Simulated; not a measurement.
Reactions of C$_{3}$H$_{2}$F$_{4}$ (`FC=CC(F)(F)F`).

Program: an electronic-structure code. Geometries: PBE0-D4/def2-TZVP. ΔE: electronic, gas phase. CBS: MP2 limit from def2 TZ/QZ plus the TZ coupled-cluster correction, frozen cores. This one scheme is used for every species. Double bonds are as drawn, so ΔE can hold a change between cis and trans. DFT in def2-TZVPP. Elements past krypton have def2 core potentials. For Sn outer-core shells are correlated without core-valence functions, which leaves a few kJ/mol of doubt a bond.

```tsv
reaction	CCSD(T)/CBS(def2) (eV)
`F/C=C/C(F)(F)F` + H–F → `F/C=C/F` + `FC(F)F`	0.84
`F/C=C/C(F)(F)F` + `[OH][SnH3]` → `FC(F)(F)[O][SnH3]` + `C=CF`	-0.29
`F/C=C/C(F)(F)F` + H₂ → `C=CF` + `FC(F)F`	-0.48
`F/C=C/C(F)(F)F` + `CF` → `FCC(F)(F)F` + `C=CF`	?
`F/C=C/C(F)(F)F` + CH₄ → `C/C=C/C(F)(F)F` + H–F	-0.54
```

Question: Fill in the missing values. (Best estimate.)

Answer: The calculation gave: `F/C=C/C(F)(F)F` + `CF` → `FCC(F)(F)F` + `C=CF`: -0.02 eV.

Largest T1 diagnostic: 0.014, for `[OH][SnH3]`.

Wall times of runs on species here: PBE0-D4/def2-TZVP vibrational analysis (12 runs), 0.15 s to 3.7 min each. They ran on 2 to 4 threads of various Arm Neoverse and Intel Xeon processors (where recorded), plus one NVIDIA H100 GPU for one of the runs. Some shared hosts and GPUs; development build.
